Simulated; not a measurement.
The numbers below are computed, except where a source is named.
Species: Es19+. Configuration: [Hg].

Level of theory: non-relativistic Kohn-Sham, LDA (Slater exchange, Perdew-Wang correlation), spin-unpolarised, spherical densities, point nucleus; relativity is left out, which matters for an element this heavy (a radial shooting solver on a logarithmic mesh with Libxc functionals).

Energy parts (eV):
total: -827882.23
kinetic: 827691.62
electron-nucleus: -1930801.69
Hartree: 287820.86
exchange-correlation: -12593.02

Orbitals (lengths in bohr, moments of r in powers of bohr):
orbital,occ.,eigenvalue (eV),<1/r>
1s,2,-117341.9,98.40
2s,2,-21006.28,23.41
2p,6,-20391.67,23.46
3s,2,-5733.784,9.281
3p,6,-5427.633,9.253
3d,10,-4853.711,9.212
4s,2,-1801.494,4.274
4p,6,-1656.306,4.205
4d,10,-1384.212,4.070
4f,14,-1004.968,3.867
5s,2,-694.4627,2.106
5p,6,-633.3169,2.032
5d,10,-523.0404,1.880
6s,2,-353.4234,1.154

The highest occupied level is 6s at -353.42 eV. The electron density at the nucleus is 7.016e+05 e/bohr^3.

The calculation behind this needed 0.11 s of wall time on one thread (processor not recorded).
